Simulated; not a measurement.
Fe II, 25 electrons, occupied as [Ar] 3d6 4s0.75 4d0.25 (fractional occupations, a model configuration).

Method: non-relativistic Kohn-Sham, PBEsol, spin-polarised, spherical densities, point nucleus; open shells are filled with parallel spins first; computed with a radial shooting solver on a logarithmic mesh with Libxc functionals.

Energy parts (eV):
total: -34337.734
kinetic: 34308.278
electron-nucleus: -81517.289
Hartree: 14337.767
exchange-correlation: -1466.489

Orbitals (lengths in bohr, moments of r in powers of bohr; r(max) is where P^2 peaks; r(90%) holds 90 % of the orbital's charge):
\begin{tabular}{lrrrrr}
orbital & occ. & eigenvalue (eV) & r(90%) & <r^2> & r(max) \\ \hline
1s up & 1 & -6935.100 & 0.105 & 0.004697 & 0.03898 \\
1s down & 1 & -6935.069 & 0.105 & 0.004696 & 0.03898 \\
2s up & 1 & -815.1232 & 0.419 & 0.08632 & 0.2255 \\
2s down & 1 & -813.1134 & 0.418 & 0.08603 & 0.2253 \\
2p up & 3 & -704.7978 & 0.388 & 0.06902 & 0.1811 \\
2p down & 3 & -703.2878 & 0.387 & 0.06873 & 0.1809 \\
3s up & 1 & -102.7899 & 1.23 & 0.7765 & 0.7084 \\
3s down & 1 & -98.4796 & 1.23 & 0.7812 & 0.7094 \\
3p up & 3 & -70.6118 & 1.33 & 0.8747 & 0.7161 \\
3p down & 3 & -66.3455 & 1.34 & 0.8836 & 0.7177 \\
3d up & 5 & -18.7337 & 1.88 & 1.541 & 0.7062 \\
3d down & 1 & -14.6665 & 1.98 & 1.695 & 0.7146 \\
4s up & 0.75 & -13.6411 & 3.94 & 8.000 & 2.254 \\
4s down & 0 & -11.3944 & 4.12 & 8.699 & 2.328 \\
4p up & 0 & -8.4548 & 4.99 & 12.54 & 2.733 \\
4p down & 0 & -6.6131 & 5.30 & 14.08 & 2.880 \\
4d up & 0.25 & -3.1778 & 9.57 & 45.57 & 5.293 \\
5s up & 0 & -4.0899 & 9.81 & 52.31 & 6.280 \\
\end{tabular}

The highest occupied level is 4d up at -3.178 eV. The configuration is held as typed, so some empty levels lie below it. The electron density at the nucleus is 1.189e+04 e/bohr^3.

Run on one thread of a shared host, so times are rough (Intel(R) Xeon(R) Platinum 8559C): 0.17 s of CPU time, 0.17 s wall, 16 iterations on 2602 mesh points.
